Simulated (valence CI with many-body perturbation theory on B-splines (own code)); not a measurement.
**E1 transitions of Lv35+**

Computed by valence CI with perturbative core correlation (CI+MBPT): three valence electrons over a frozen Dirac-Fock core [Xe] 4f14 5d10, a basis of 8 s, 8 p, 9 d, 9 f, 6 g, 3 h, 2 i functions for each j, with the one-electron correlation potential Σ1 (screened to all orders), the two-electron term Σ2, the three-electron term Σ3, Breit, model QED; selected single and double excitations, second order for the rest (own B-spline code, finite nucleus).

No measured spectrum was set against this ion. As an estimate, large intervals hold to a few tenths of a per cent, small ones and those within an open d or f shell to about a per cent. The start configuration was taken from a lighter ion of the sequence.

Lines 1 to 50 of 195 in falling wavelength, among levels below 437250 cm⁻¹, chosen from the strongest by gf and those to the six lowest levels. Wavelengths and rates use the calculated energies. Electric multipoles are in the length gauge, E1 and E2 with the static RPA response of the core. Weak lines are less certain than strong ones. Lines between different terms over intervals too small for the method are left out, as are lines whose strength nearly cancels. The highest levels of a list are the least certain.

Levels are named by their leading jj configuration (3d3/2^4 stands for four electrons in 3d with j = 3/2), which in mixed levels can hold well under half, so a name can repeat and another be missing. Letters in brackets count levels of one name in rising energy.

| λ vac (nm) | Upper | Lower | A (s⁻¹) | log gf | Branch % |
| --- | --- | --- | --- | --- | --- |
| 344.9 | (5f5/2 5f7/2 6s) J=7/2 [b] | (5f5/2 5f7/2^2) J=5/2 [c] | 4.89e+02 | -5.16 | 0.0 |
| 321.5 | (5f5/2 5f7/2 6s) J=13/2 | (5f7/2^3) J=11/2 | 1.00e+03 | -4.66 | 0.1 |
| 260.2 | (5f5/2 5f7/2 6s) J=11/2 [b] | (5f7/2^3) J=11/2 | 6.14e+02 | -5.13 | 0.0 |
| 245.9 | (5f7/2^3) J=7/2 | (5f5/2 5f7/2 6s) J=9/2 [b] | 1.16e+03 | -5.08 | 2.0 |
| 233.4 | (5f5/2 5f7/2^2) J=7/2 [c] | (5f5/2^2 6s) J=9/2 | 6.58e+03 | -4.37 | 35.1 |
| 231.4 | (5f5/2 5f7/2 6s) J=9/2 [a] | (5f5/2 5f7/2^2) J=7/2 [c] | 8.75e+02 | -5.15 | 0.2 |
| 218.2 | (5f5/2 5f7/2 6s) J=3/2 [b] | (5f7/2^3) J=3/2 | 2.63e+03 | -5.12 | 0.1 |
| 186.9 | (5f5/2 5f7/2^2) J=7/2 [c] | (5f5/2^2 6s) J=7/2 | 1.83e+03 | -5.12 | 9.7 |
| 161.8 | (5f5/2^2 6s) J=1/2 | (5f5/2 5f7/2^2) J=1/2 | 2.05e+04 | -4.79 | 8.5 |
| 141.9 | (5f5/2 5f7/2 6s) J=7/2 [b] | (5f5/2 5f7/2^2) J=9/2 [c] | 7.38e+03 | -4.75 | 0.3 |
| 134.3 | (5f7/2^2 6s) J=7/2 | (5f7/2^3) J=5/2 | 7.22e+03 | -4.81 | 0.2 |
| 134.1 | (5f5/2^2 6s) J=9/2 | (5f5/2^2 5f7/2) J=9/2 [b] | 2.79e+03 | -5.12 | 1.5 |
| 132.6 | (5f5/2 5f7/2 6s) J=9/2 [b] | (5f5/2 5f7/2^2) J=7/2 [b] | 3.55e+03 | -5.03 | 0.2 |
| 131.6 | (5f5/2 5f7/2 6s) J=5/2 [a] | (5f5/2 5f7/2^2) J=7/2 [b] | 5.96e+03 | -5.03 | 0.5 |
| 130.9 | (5f7/2^2 6s) J=5/2 | (5f7/2^3) J=7/2 | 8.06e+03 | -4.91 | 0.3 |
| 123.6 | (5f5/2 5f7/2 6s) J=7/2 [b] | (5f5/2 5f7/2^2) J=7/2 [b] | 5.77e+03 | -4.98 | 0.3 |
| 121.7 | (5f5/2 5f7/2 6s) J=11/2 [a] | (5f5/2 5f7/2^2) J=11/2 [b] | 2.40e+03 | -5.19 | 0.8 |
| 118.0 | (5f5/2 5f7/2 6s) J=9/2 [a] | (5f5/2 5f7/2^2) J=11/2 [b] | 1.13e+04 | -4.63 | 2.7 |
| 117.2 | (5f5/2^2 6s) J=9/2 | (5f5/2^2 5f7/2) J=11/2 [b] | 4.45e+03 | -5.04 | 2.5 |
| 110.9 | (5f5/2 5f7/2 6s) J=5/2 [a] | (5f5/2 5f7/2^2) J=3/2 [b] | 1.05e+04 | -4.94 | 0.8 |
| 109.1 | (5f5/2 5f7/2 6s) J=11/2 [b] | (5f5/2 5f7/2^2) J=9/2 [c] | 1.02e+04 | -4.66 | 0.7 |
| 103.3 | (5f5/2 5f7/2 6s) J=9/2 [b] | (5f5/2 5f7/2^2) J=11/2 [b] | 2.03e+04 | -4.49 | 1.4 |
| 102.8 | (5f5/2 5f7/2 6s) J=5/2 [b] | (5f5/2 5f7/2^2) J=7/2 [b] | 1.74e+04 | -4.78 | 0.9 |
| 101.6 | (5f7/2^2 6s) J=13/2 | (5f7/2^3) J=11/2 | 8.27e+03 | -4.75 | 0.6 |
| 99.13 | (5f7/2^2 6s) J=9/2 | (5f7/2^3) J=11/2 | 5.26e+03 | -5.11 | 0.4 |
| 98.63 | (5f5/2^2 6s) J=7/2 | (5f5/2^2 5f7/2) J=5/2 [a] | 2.12e+02 | -6.61 | 0.4 |
| 96.30 | (5f5/2^2 6s) J=5/2 | (5f5/2^2 5f7/2) J=3/2 [b] | 1.74e+04 | -4.84 | 1.2 |
| 95.20 | (5f5/2 5f7/2 6s) J=9/2 [b] | (5f5/2 5f7/2^2) J=9/2 [b] | 1.30e+04 | -4.75 | 0.9 |
| 94.28 | (5f5/2 5f7/2 6s) J=3/2 [a] | (5f5/2 5f7/2^2) J=5/2 [b] | 1.04e+04 | -5.25 | 0.7 |
| 91.07 | (5f5/2 5f7/2 6s) J=7/2 [a] | (5f5/2 5f7/2^2) J=7/2 [a] | 7.47e+03 | -5.13 | 1.0 |
| 90.46 | (5f5/2 5f7/2 6s) J=7/2 [b] | (5f5/2 5f7/2^2) J=9/2 [b] | 1.05e+04 | -4.99 | 0.5 |
| 89.89 | (5f7/2^2 6s) J=9/2 | (5f7/2^3) J=9/2 | 1.06e+04 | -4.89 | 0.9 |
| 89.69 | (5f5/2 5f7/2 6s) J=5/2 [b] | (5f5/2 5f7/2^2) J=3/2 [b] | 1.98e+04 | -4.84 | 1.0 |
| 89.55 | (5f5/2^2 6s) J=7/2 | (5f5/2^2 5f7/2) J=9/2 [a] | 5.58e+03 | -5.27 | 11.5 |
| 89.27 | (5f7/2^2 6s) J=11/2 | (5f7/2^3) J=11/2 | 3.80e+04 | -4.26 | 1.1 |
| 89.24 | (5f5/2 5f7/2 6s) J=9/2 [a] | (5f5/2 5f7/2^2) J=9/2 [a] | 5.28e+03 | -5.20 | 1.3 |
| 88.64 | (5f5/2^2 6s) J=5/2 | (5f5/2^2 5f7/2) J=7/2 [b] | 1.18e+04 | -5.08 | 0.8 |
| 85.04 | (5f5/2 5f7/2 6s) J=9/2 [a] | (5f5/2^2 5f7/2) J=7/2 [c] | 8.57e+03 | -5.03 | 2.1 |
| 84.39 | (5f5/2 5f7/2 6s) J=9/2 [b] | (5f5/2 5f7/2^2) J=11/2 [a] | 6.91e+03 | -5.13 | 0.5 |
| 83.67 | (5f5/2 5f7/2 6s) J=3/2 [b] | (5f5/2 5f7/2^2) J=5/2 [b] | 3.20e+04 | -4.87 | 0.6 |
| 83.10 | (5f5/2 5f7/2 6s) J=11/2 [b] | (5f5/2 5f7/2^2) J=13/2 [b] | 7.77e+04 | -4.02 | 5.1 |
| 83.04 | (5f5/2^2 6s) J=3/2 | (5f5/2^2 5f7/2) J=5/2 [a] | 3.50e+03 | -5.84 | 0.4 |
| 82.14 | (5f7/2^2 6s) J=13/2 | (5f7/2^3) J=15/2 | 1.24e+04 | -4.76 | 0.9 |
| 81.76 | (5f5/2^2 6s) J=9/2 | (5f5/2^2 5f7/2) J=9/2 [a] | 2.76e+03 | -5.56 | 1.5 |
| 81.16 | (5f7/2^2 6s) J=7/2 | (5f7/2^3) J=9/2 | 6.64e+04 | -4.28 | 2.3 |
| 80.99 | (5f5/2 5f7/2 6s) J=11/2 [b] | (5f5/2 5f7/2^2) J=11/2 [b] | 1.78e+04 | -4.68 | 1.2 |
| 80.58 | (5f5/2 5f7/2 6s) J=9/2 [b] | (5f5/2 5f7/2^2) J=9/2 [a] | 1.03e+04 | -5.00 | 0.7 |
| 80.26 | (5f7/2^2 6s) J=7/2 | (5f5/2 5f7/2^2) J=5/2 [c] | 2.56e+04 | -4.70 | 0.9 |
| 78.54 | (5f5/2 5f7/2 6s) J=3/2 [a] | (5f5/2 5f7/2^2) J=5/2 [a] | 1.55e+04 | -5.24 | 1.0 |
| 78.47 | (5f5/2^2 6s) J=5/2 | (5f5/2^2 5f7/2) J=3/2 [a] | 1.12e+04 | -5.21 | 0.8 |

The run behind this needed 2.7 min (wall time) on one thread of Arm Neoverse V1. The host was shared with other jobs.
